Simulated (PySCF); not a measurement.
**A survey of 29Si NMR shifts**

No relativistic terms, gas phase, rapidly exchanging positions averaged, single conformer. GFN2-xTB geometry; PBE0/pcSseg-1 with gauge-including orbitals; PySCF 2.14.0 with density-fitted response routines.

Shieldings were converted by a linear fit to measured shifts: 29Si: δ = 279.94 − 0.822σ (rms 8.9 ppm, 72 shifts, 25.8 ppm with the 6 outliers that the fit left out vs TMS, solution or neat liquid). Occasional misses reach two or three times the rms, and more in compound classes unlike the fitted ones.

Q: Give the 29Si shifts of `CCC[Si@@H]1NC[Si@H](O)N1`, `C#C[Si@@H](F)N[SiH2]CF`, `CN[Si@@H]1CC[Si@H](OC)N1`, `N#CC#C[SiH2][C@H]([SiH3])OC=O`, `C=N[SiH2][C@@H](C)CCF`, `N#C[C@]([SiH3])(C=O)C[SiH3]`.

A: 
```
                                                           compound                                              environment  δ (ppm)
[CH3:1][CH2:2][CH2:3][Si@@H:4]1[NH:5][CH2:6][Si@H:7]([OH:8])[NH:9]1   Si4: silicon bonded to C, 2 N, H, in a 5-membered ring    -15.5
[CH3:1][CH2:2][CH2:3][Si@@H:4]1[NH:5][CH2:6][Si@H:7]([OH:8])[NH:9]1  Si7: silicon bonded to C, N, O, H, in a 5-membered ring    -22.6
             [CH:1]#[C:2][Si@@H:3]([F:4])[NH:5][SiH2:6][CH2:7][F:8]                        Si3: silicon bonded to C, F, N, H    -37.8
             [CH:1]#[C:2][Si@@H:3]([F:4])[NH:5][SiH2:6][CH2:7][F:8]                         Si6: silicon bonded to C, N, 2 H    -42.2
 [CH3:1][NH:2][Si@@H:3]1[CH2:4][CH2:5][Si@H:6]([O:7][CH3:8])[NH:9]1  Si6: silicon bonded to C, N, O, H, in a 5-membered ring    -13.9
 [CH3:1][NH:2][Si@@H:3]1[CH2:4][CH2:5][Si@H:6]([O:7][CH3:8])[NH:9]1   Si3: silicon bonded to C, 2 N, H, in a 5-membered ring    -24.3
  [N:1]#[C:2][C:3]#[C:4][SiH2:5][C@H:6]([SiH3:7])[O:8][CH:9]=[O:10]                            Si7: silicon bonded to C, 3 H    -63.9
  [N:1]#[C:2][C:3]#[C:4][SiH2:5][C@H:6]([SiH3:7])[O:8][CH:9]=[O:10]                          Si5: silicon bonded to 2 C, 2 H    -85.9
                                              C=N[SiH2][C@@H](C)CCF                              silicon bonded to C, N, 2 H    -24.0
           [N:1]#[C:2][C@:3]([SiH3:4])([CH:5]=[O:6])[CH2:7][SiH3:8]                            Si4: silicon bonded to C, 3 H    -42.9
           [N:1]#[C:2][C@:3]([SiH3:4])([CH:5]=[O:6])[CH2:7][SiH3:8]                            Si8: silicon bonded to C, 3 H    -71.0
```

Q: Order these by 29Si shift, lowest first.
A. Cc1c(Cl)cnn1[SiH3]
B. C[C@@H]1CC[C@@H]1N[SiH2]F
C. C/C(CN)=C(/[SiH3])CF

A: C (-90.3 ppm, silicon bonded to C, 3 H), A (-46.3 ppm, silicon bonded to N, 3 H), B (-24.5 ppm, silicon bonded to F, N, 2 H).

Cost: 9 timed runs behind this (PBE0/pcSseg-1 NMR shielding; inputs of 15 to 23 atoms) took 40 s to 1.7 min of wall time each (median 68 s), on one thread of various Arm Neoverse processors. The hosts were shared, so the times are rough.
